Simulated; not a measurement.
Po4+, 80 electrons, occupied as [Hg].

All-electron calculation, scalar-relativistic Kohn-Sham, PBE, spin-polarised, spherical densities, finite nucleus; Fermi nuclear charge, rms radius 5.5628 fm. Program: a radial shooting solver on a logarithmic mesh with Libxc functionals.

Energy parts (Ry):
total: -44364.5394
kinetic: 50462.3910
electron-nucleus: -110754.8937
Hartree: 16730.9900
exchange-correlation: -803.0267

Orbitals (lengths in bohr, moments of r in powers of bohr):
| orbital | occ. | eigenvalue (Ry) | <r^4> |
|---|---|---|---|
| 1s | 2 | -6853.896 | 3.136e-07 |
| 2s | 2 | -1239.605 | 0.00004479 |
| 2p | 6 | -1058.294 | 0.00003776 |
| 3s | 2 | -303.1488 | 0.001599 |
| 3p | 6 | -251.5001 | 0.001804 |
| 3d | 10 | -200.3072 | 0.001386 |
| 4s | 2 | -72.81111 | 0.03432 |
| 4p | 6 | -55.88273 | 0.04631 |
| 4d | 10 | -36.74471 | 0.06123 |
| 4f | 14 | -15.73703 | 0.09126 |
| 5s | 2 | -15.61624 | 0.7658 |
| 5p | 6 | -10.79333 | 1.324 |
| 5d | 10 | -5.40122 | 3.718 |
| 6s | 2 | -3.95632 | 22.24 |

The highest occupied level is 6s at -53.828 eV. The electron density at the nucleus is 3.488e+06 e/bohr^3 (large components only). Summed over all electrons, <r^2> = 37.37 bohr^2, which gives a Langevin (diamagnetic) susceptibility term of -29.6 x 10^-6 cm^3/mol. The density falls to 0.001 e/bohr^3 at r = 3.28 bohr. For comparison, the ionisation energy in NIST's Atomic Spectra Database is 57 eV (theoretical). In exact Kohn-Sham theory the highest level is minus the ionisation energy, but local and semilocal functionals leave it too shallow, through self-interaction and a potential that decays too fast; potentials with the right tail come closer.

Beside tabulated values, note that scalar-relativistic runs lack spin-orbit coupling.

The run behind this needed 0.35 s of wall time on one thread (processor not recorded).
